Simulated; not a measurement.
`O[SiH2][O][ZnH]` + `COBCS` → `CO[BH][ZnH]` + `O[SiH2]OCS`  (redistribution)

Calculated with an electronic-structure code (gas phase, PBE0-D4/def2-TZVP geometries, no zero-point term in ΔE). CCSD(T)/CBS is the MP2 limit (def2-TZVPP, def2-QZVPP) plus CCSD(T) − MP2 in def2-TZVPP, frozen cores. DFT in def2-TZVPP. B3LYP here is the variant with VWN-RPA as its local correlation; programs differ in this. Scalar relativity is left out up to krypton. Each species was taken in one conformer, which may not be the lowest.

(1) Is it downhill or uphill in electronic energy at CCSD(T)/CBS, and by how much? (An estimate is asked.)

(2) What do these levels give: B2PLYP, B3LYP, MP2/def2-TZVPP, SCS-MP2/def2-TZVPP, CCSD(T)/def2-TZVPP, CCSD/CBS(def2)? (Best estimate.)

Largest T1 diagnostic among the species: 0.016.

## Answers

(1) The calculation gave: Uphill: ΔE = +200.2 kJ/mol.

(2) Computed: B2PLYP 196.6, B3LYP 187.3, MP2/def2-TZVPP 207.5, SCS-MP2/def2-TZVPP 204.8, CCSD(T)/def2-TZVPP 197.7, CCSD/CBS(def2) 203.4 kJ/mol.

From PBE to PBE0 (25 % exact exchange), in def2-TZVPP and without D4, ΔE moves by +9.8 kJ/mol.

Wall times of runs on species here (8 to 12 atoms): PBE0-D4/def2-TZVPP single point (4 runs), 1.4 to 3.5 s each; CCSD(T)/def2-TZVPP single point (2 runs), 94 s to 3.1 min each. They ran on 4 threads of various Arm Neoverse and Intel Xeon processors. The hosts were shared with other jobs. The program was a development build.
